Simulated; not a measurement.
C3H9InO3 (`C[O][In]([O]C)[O]C`), one more setting.

```yaml
crystal:
  periodic: [false, false, false]
  atoms:
    - {symbol: C, position_ang: [2.019199, -0.379292, 2.140849]}
    - {symbol: O, position_ang: [1.766378, -0.444029, 0.757592]}
    - {symbol: In, position_ang: [0.000813, -0.000025, 0.000615]}
    - {symbol: O, position_ang: [-0.294957, -0.111330, -1.945550]}
    - {symbol: C, position_ang: [0.725814, -0.504753, -2.831364]}
    - {symbol: O, position_ang: [-1.470003, 0.557892, 1.189326]}
    - {symbol: C, position_ang: [-2.745234, 0.883925, 0.690368]}
    - {symbol: H, position_ang: [1.391601, -1.069062, 2.719184]}
    - {symbol: H, position_ang: [3.064316, -0.660792, 2.306805]}
    - {symbol: H, position_ang: [1.875171, 0.627747, 2.552193]}
    - {symbol: H, position_ang: [1.087048, -1.522515, -2.637047]}
    - {symbol: H, position_ang: [0.318006, -0.484152, -3.847369]}
    - {symbol: H, position_ang: [1.592539, 0.167706, -2.805692]}
    - {symbol: H, position_ang: [-2.724760, 1.732845, -0.004617]}
    - {symbol: H, position_ang: [-3.227104, 0.042923, 0.175926]}
    - {symbol: H, position_ang: [-3.378825, 1.162904, 1.538760]}
basis:
  gaussian: {orbitals: def2-TZVP}
hamiltonian: {xc: {name: PBE0}, dispersion: d3bj}
```

```sh
$ dft run in.yaml --threads 2 --pin off --events-out ev --progress --plain --max-ram 20480MiB --backend cuda --devices 0, --max-vram 18GiB
```

Output, abridged:

```
Functional definition: PBE0
1870 factors; their error is unknown
mean field evaluation 1: about -14548.5013 eV, gradient 9.4e1 eV
mean field evaluation 2: about -14510.6130 eV, gradient 1.7e2 eV
mean field evaluation 4: about -14565.7066 eV, gradient 7.3e0 eV
mean field evaluation 8: about -14565.8163 eV, gradient 6.2e-2 eV
mean field evaluation 16: about -14565.8550 eV, gradient 1.0e-4 eV
mean field -14565.85504843 eV, -535.2852999388 hartree, gradient 3.4e-5 eV, S^2 0.000000; 0 other end points of the search recorded, 0 dependent functions left out
reference -14565.85510140 eV, -535.2853018852 hartree; 36, 36 occupied and 254, 254 virtual orbitals, 1870 factors
Total energy: -14566.11089452 eV, -535.2947021091 hartree
```

It took 2.3 s on 2 threads of an AMD EPYC 7R13 on a shared host and a share of an NVIDIA H100 80 GB, with 0.85 GiB of host memory at the peak.
